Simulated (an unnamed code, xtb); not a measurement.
# Two isomers of C5H5ClO2S

Structure I: `C[S@](=O)c1ccc(Cl)o1`, a singlet. Structure II: `O=C[C@@H]1C=C(Cl)[S@](=O)C1`, a singlet. Both are isolated molecules in the gas phase, relaxed with B3LYP-D3(BJ)/def2-SVP; the shapes shown needn't be the lowest conformers.

I (Å):

```json
{"atom": "C", "x (Å)": "-0.5948", "y (Å)": "-1.6317", "z (Å)": "3.2483"}
{"atom": "C", "x (Å)": "-0.9134", "y (Å)": "-0.3901", "z (Å)": "0.8672"}
{"atom": "C", "x (Å)": "-1.2521", "y (Å)": "-0.7812", "z (Å)": "-0.3948"}
{"atom": "C", "x (Å)": "-0.2111", "y (Å)": "-0.2824", "z (Å)": "-1.2499"}
{"atom": "C", "x (Å)": "0.6613", "y (Å)": "0.3758", "z (Å)": "-0.4273"}
{"atom": "Cl", "x (Å)": "2.1191", "y (Å)": "1.2072", "z (Å)": "-0.7373"}
{"atom": "O", "x (Å)": "-2.9861", "y (Å)": "-1.5014", "z (Å)": "2.0108"}
{"atom": "O", "x (Å)": "0.2473", "y (Å)": "0.3265", "z (Å)": "0.8650"}
{"atom": "S", "x (Å)": "-1.8465", "y (Å)": "-0.5921", "z (Å)": "2.3911"}
{"atom": "H", "x (Å)": "0.3494", "y (Å)": "-1.0737", "z (Å)": "3.3281"}
{"atom": "H", "x (Å)": "-1.0023", "y (Å)": "-1.8560", "z (Å)": "4.2436"}
{"atom": "H", "x (Å)": "-0.4786", "y (Å)": "-2.5509", "z (Å)": "2.6582"}
{"atom": "H", "x (Å)": "-2.1387", "y (Å)": "-1.3519", "z (Å)": "-0.6581"}
{"atom": "H", "x (Å)": "-0.1172", "y (Å)": "-0.3925", "z (Å)": "-2.3268"}
```

II (Å):

```xyz
14

C    -2.2913   -0.4008    1.3710
C    -1.2425   -0.4066    0.2439
C    -0.7171   -1.8132    0.1053
C     0.4558   -2.0387    0.7108
C    -0.0271    0.4581    0.5998
Cl    1.2773   -3.5406    0.8630
O    -3.4729   -0.3114    1.1731
O     0.5661   -0.6409    3.0210
S     1.1302   -0.5805    1.6235
H    -1.8456   -0.5120    2.3911
H    -1.7444   -0.0632   -0.6745
H    -1.2990   -2.5960   -0.3870
H     0.5277    0.7526   -0.3037
H    -0.2481    1.3479    1.2061
```

Task: Estimate which is lower in electronic energy at CCSD(T)/def2-SVP + ΔMP2/def2-TZVPP, and by roughly how much.

Result: Too close to call at this level: CCSD(T)/def2-SVP + ΔMP2/def2-TZVPP gives E(II) − E(I) = −7.07 kJ/mol.

The same difference at several levels:

| level | geometry | E(II) − E(I) (kJ/mol) | departure from the last row (kJ/mol) | job, with rough time for the two |
| --- | --- | --- | --- | --- |
| GFN2-xTB | GFN2-xTB | +61.45 | +68.53 | optimisation |
| HF/STO-3G | GFN2-xTB | +44.31 | +51.38 | single point, 0.66 s |
| r2SCAN-D4/def2-SVP | GFN2-xTB | +10.38 | +17.46 | single point, 6.3 s |
| B3LYP-D3(BJ)/def2-SVP | B3LYP-D3(BJ)/def2-SVP | −0.02 | +7.05 | optimisation, 84 s |
| HF/def2-SVP | B3LYP-D3(BJ)/def2-SVP | −6.94 | +0.13 | part of the CCSD(T) run |
| MP2/def2-SVP | B3LYP-D3(BJ)/def2-SVP | −5.86 | +1.21 | part of the CCSD(T) run |
| CCSD(T)/def2-SVP | B3LYP-D3(BJ)/def2-SVP | −16.49 | −9.41 | single point |
| CCSD(T)/def2-SVP + ΔMP2/def2-TZVPP | B3LYP-D3(BJ)/def2-SVP | −7.07 |  | single point, 3.1 min |

As drawn, II has 1 C=O, 3 C–C, 1 C=C in place of 3 C∷C, 2 C∷O (∷ is an aromatic bond). Structure I has a 5-membered ring (with an aromatic ring), II a 5-membered ring.

GFN2-xTB, HF/STO-3G, r2SCAN-D4/def2-SVP put the two in the other order. B3LYP-D3(BJ)/def2-SVP finds them nearly level. The largest departure from CCSD(T)/def2-SVP + ΔMP2/def2-TZVPP is that of GFN2-xTB, 68.53 kJ/mol. The last row adds to CCSD(T) the change of the MP2 difference between the two basis sets, here +9.41 kJ/mol.

With thermal terms from frequencies at re-optimised GFN2-xTB minima (ideal gas, soft modes damped towards free rotors, one conformer each, 298.15 K, 1 atm): the zero-point term adds −0.21 kJ/mol; ΔH is −7.99 and ΔG −6.54 kJ/mol.

The correlated steps freeze 17 core orbitals. Codes used: unnamed code, xtb 6.7.1; the last row on 4 threads of Arm Neoverse V1 on a shared host.

Wall time of the runs with 14 atoms in the input: unnamed code (10 runs), 0.32 to 75 s each. They ran on 4 threads of Arm Neoverse V1. The machines were shared, and the unnamed code was a development build.
